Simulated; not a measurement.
The polonium ion Po58+, 26 electrons, occupied as [Ar] 3d8.

Method: Dirac Kohn-Sham, BLYP, spin-unpolarised, spherical densities, finite nucleus; open shells fill j = l - 1/2 first; Fermi nuclear charge, rms radius 5.5628 fm; computed with a radial shooting solver on a logarithmic mesh with Libxc functionals.

Energy parts (Ry):
part                       energy
total                 -38537.3251
kinetic                46038.6775
electron-nucleus      -89876.1643
Hartree                 5838.8457
exchange-correlation    -538.6841

Orbitals (lengths in bohr, moments of r in powers of bohr; r(max) is where P^2 peaks):
[
 {"orbital": "1s1/2", "occ.": "2", "eigenvalue (Ry)": "-7110.862", "r(max)": "0.009479"},
 {"orbital": "2s1/2", "occ.": "2", "eigenvalue (Ry)": "-1499.003", "r(max)": "0.05539"},
 {"orbital": "2p1/2", "occ.": "2", "eigenvalue (Ry)": "-1453.612", "r(max)": "0.04032"},
 {"orbital": "2p3/2", "occ.": "4", "eigenvalue (Ry)": "-1271.679", "r(max)": "0.04823"},
 {"orbital": "3s1/2", "occ.": "2", "eigenvalue (Ry)": "-545.4094", "r(max)": "0.1536"},
 {"orbital": "3p1/2", "occ.": "2", "eigenvalue (Ry)": "-525.8686", "r(max)": "0.1425"},
 {"orbital": "3p3/2", "occ.": "4", "eigenvalue (Ry)": "-481.9972", "r(max)": "0.1576"},
 {"orbital": "3d3/2", "occ.": "4", "eigenvalue (Ry)": "-451.7134", "r(max)": "0.1212"},
 {"orbital": "3d5/2", "occ.": "4", "eigenvalue (Ry)": "-442.1725", "r(max)": "0.1253"},
 {"orbital": "4s1/2", "occ.": "0", "eigenvalue (Ry)": "-276.4765", "r(max)": "0.3184"},
 {"orbital": "4p1/2", "occ.": "0", "eigenvalue (Ry)": "-267.9542", "r(max)": "0.3116"},
 {"orbital": "4p3/2", "occ.": "0", "eigenvalue (Ry)": "-252.3861", "r(max)": "0.3346"}
]

The highest occupied level is 3d5/2 at -6016.1 eV. For comparison, the ionisation energy in NIST's Atomic Spectra Database is 6084 eV (theoretical). In exact Kohn-Sham theory the highest level is minus the ionisation energy; the functional's error, spin-orbit coupling or QED terms that a run lacks, the filling of open shells and the uncertainty of a tabulated value can all part the two.

Beside tabulated values, note that spin-unpolarised runs miss the spin-polarisation part of the exchange energy of open shells.

Time and hardware: the run behind this took 0.07 s of wall time on one thread (processor not recorded).
